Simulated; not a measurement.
Lr78+, 25 electrons, occupied as [Ar] 3d7. All-electron calculation, non-relativistic Kohn-Sham, PBE, spin-polarised, spherical densities, point nucleus; open shells are filled with parallel spins first (spin-orbit coupling, left out, can overturn this in heavy ions); relativity is left out, which matters for an element this heavy. Program: a radial shooting solver on a logarithmic mesh with Libxc functionals.

Radial electron density D(r) = 4 pi r^2 rho(r):

r (bohr),D(r) (e/bohr),spin D(r)
0.0006788,3.965,-0.0000876
0.0008425,5.905,-0.000130
0.001046,8.723,-0.000193
0.001298,12.76,-0.000282
0.001624,18.67,-0.000412
0.002015,26.53,-0.000584
0.002501,36.99,-0.000812
0.003104,50.34,-0.00110
0.003852,66.53,-0.00142
0.004819,85.50,-0.00174
0.005981,104.1,-0.00182
0.007423,120.2,-0.00110
0.009213,130.7,0.00214
0.01143,133.3,0.0130
0.01431,128.7,0.0483
0.01775,123.3,0.148
0.02204,125.9,0.416
0.02735,142.1,1.09
0.03421,167.2,2.69
0.04246,181.2,5.82
0.0527,170.3,11.1
0.06541,142.8,18.4
0.08118,127.1,25.4
0.1016,133.8,28.2
0.126,132.2,23.6
0.1564,95.48,14.2
0.1942,43.95,5.69
0.241,11.65,1.37
0.3015,1.450,0.162
0.3741,0.08444,0.00935
0.4643,0.001797,0.000204

D(r) has 3 maxima, at r = 0.0110, 0.0431, 0.113 bohr, and minima at 0.0189, 0.0831 bohr, inside which lie 1.93, 11.69 electrons.

Timing: the run behind this needed 0.09 s of wall time on one thread (processor not recorded).
